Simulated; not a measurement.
Neutral hydrogen, configuration 1s1. All-electron calculation, Dirac Kohn-Sham, PBE, spin-unpolarised, spherical densities, point nucleus. Program: a radial shooting solver on a logarithmic mesh with Libxc functionals.

X-ray form factor f0, the Fourier transform of the density (f0(0) = 1):

sin(theta)/lambda (1/angstrom)  f0 (electrons)
0.05                                     0.936
0.1                                      0.779
0.15                                     0.598
0.2                                      0.438
0.25                                     0.314
0.3                                      0.224
0.4                                      0.117
0.5                                      0.064
0.6                                      0.037
0.8                                      0.014
1                                        0.006
1.25                                     0.003
1.5                                      0.001
2                                        0.000

Timing: the calculation behind this took 0.03 s of wall time on one thread (processor not recorded).
